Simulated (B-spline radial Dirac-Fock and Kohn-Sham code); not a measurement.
**X-ray scattering factor of Rn⁴⁹⁺**

System: Rn⁴⁹⁺ in the configuration [Kr] 4d1.

These are calculated numbers from a radial finite-basis atomic code; the model is configuration-average Dirac-Fock orbitals. f₀ is the Fourier transform of the spherical electron density, S the Waller-Hartree incoherent function, and s = sin θ/λ.

| s (Å⁻¹) | f₀ | S |
| --- | --- | --- |
| 0 | 37.000 | 0.000 |
| 0.03 | 36.989 | 0.011 |
| 0.04 | 36.980 | 0.019 |
| 0.06 | 36.956 | 0.042 |
| 0.07 | 36.940 | 0.058 |
| 0.09 | 36.901 | 0.095 |
| 0.11 | 36.853 | 0.142 |
| 0.14 | 36.762 | 0.228 |
| 0.18 | 36.608 | 0.375 |
| 0.23 | 36.364 | 0.606 |
| 0.29 | 35.998 | 0.948 |
| 0.37 | 35.393 | 1.502 |
| 0.47 | 34.470 | 2.326 |
| 0.6 | 33.037 | 3.553 |
| 0.76 | 31.013 | 5.195 |
| 0.97 | 28.142 | 7.391 |
| 1.23 | 24.628 | 9.978 |
| 1.56 | 20.730 | 12.925 |
| 1.98 | 16.955 | 16.060 |
| 2.51 | 13.584 | 19.116 |
| 3.18 | 10.384 | 22.148 |
| 4.04 | 7.423 | 25.297 |
| 5.13 | 5.473 | 28.288 |

f₀ starts at the number of electrons, 37, and has fallen to half at s ≈ 1.81 Å⁻¹. The sum of ⟨r²⟩ over the electrons is 1.658 bohr².
